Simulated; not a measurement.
The numbers below are computed, except where a source is named.
Species: Bk XVI. Configuration: [Hg] 5f2. Code: a radial shooting solver on a logarithmic mesh with Libxc functionals. Model: Dirac Kohn-Sham, PBE, spin-unpolarised, spherical densities, finite nucleus; open shells fill j = l - 1/2 first; Fermi nuclear charge, rms radius 5.82 fm (estimated from 0.836 A^(1/3) + 0.57 fm).

Spin-orbit splittings of the eigenvalues, e(l+1/2) - e(l-1/2), with zeta = 2 splitting/(2l+1) and mean radii in bohr:

shell	occ.	splitting (eV)	zeta (eV)	<r> j=l-1/2	<r> j=l+1/2
2p	6	4996	3331	0.04177	0.05270
3p	6	1167	778.2	0.1271	0.1466
3d	10	229.4	91.74	0.1260	0.1317
4p	6	313.1	208.8	0.2907	0.3283
4d	10	56.57	22.63	0.3228	0.3338
4f	14	15.45	4.413	0.3178	0.3230
5p	6	81.56	54.37	0.6140	0.6870
5d	10	12.96	5.184	0.7406	0.7625
5f	2	2.593	0.7408	0.8958	0.9066
6p	0	24.08	16.05	1.200	1.315

Time and hardware: the calculation behind this took 0.2 s of wall time on one thread (processor not recorded).
